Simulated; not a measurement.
Start from `CC[O][Zn][Cl]` and change one atom or group to get `CC[O][InH2]`.

PBE0-D4/def2-TZVP geometries, multiplicity 1. Each molecule was computed in one conformer, which needn't be the lowest.

Elements past krypton have def2 core potentials. Scalar relativity is left out up to krypton.

```csv
property,`CC[O][Zn][Cl]`
HOMO–LUMO gap (PBE0/def2-TZVPP) / eV,6.41
HOMO–LUMO gap (PBE/def2-TZVPP) / eV,4.01
zero-point energy (PBE0-D4/def2-TZVP) / kJ/mol,186.3
LUMO energy (ωB97M-V/def2-TZVPP) / eV,0.44
HOMO energy (B3LYP/def2-TZVPP) / eV,-7.44
LUMO energy (PBE0/def2-TZVPP) / eV,-1.25
```

Task: Give the same properties after the change, and the shifts. (Best estimate.)

Result: Computed: 
```tsv
property	`CC[O][InH2]`	shift
HOMO–LUMO gap (PBE0/def2-TZVPP) / eV	5.76	-0.65
HOMO–LUMO gap (PBE/def2-TZVPP) / eV	3.71	-0.30
zero-point energy (PBE0-D4/def2-TZVP) / kJ/mol	213.9	27.6
LUMO energy (ωB97M-V/def2-TZVPP) / eV	-0.06	-0.50
HOMO energy (B3LYP/def2-TZVPP) / eV	-7.03	0.41
LUMO energy (PBE0/def2-TZVPP) / eV	-1.46	-0.21
```

With PBE0 the HOMO rises by 0.42 eV and the LUMO falls by 0.21 eV, so the gap narrows by about 0.63 eV. PBE moves the HOMO by 0.30 eV and ωB97M-V by 0.46 eV. The zero-point energy changes by 27.6 kJ/mol with +3 modes.

B3LYP here is the variant with VWN-RPA as its local correlation; programs differ in this.

Positive LUMOs are unbound, so they and the gaps depend on the basis.

Wall-clock times of runs on species here (10 to 11 atoms): PBE0-D4/def2-TZVPP single point (2 runs), 4.4 to 4.8 s each; B97M-V/def2-TZVPP single point (2 runs), 12 to 14 s each; PBE0-D4/def2-TZVP relaxation (2 runs), 29 to 59 s each; PBE0-D4/def2-TZVP vibrational analysis (2 runs), 3.3 to 5.3 min each. They ran on 2 to 4 threads of Arm Neoverse V1 (where recorded). Some hosts were shared, so the times are rough. The program was a development build.
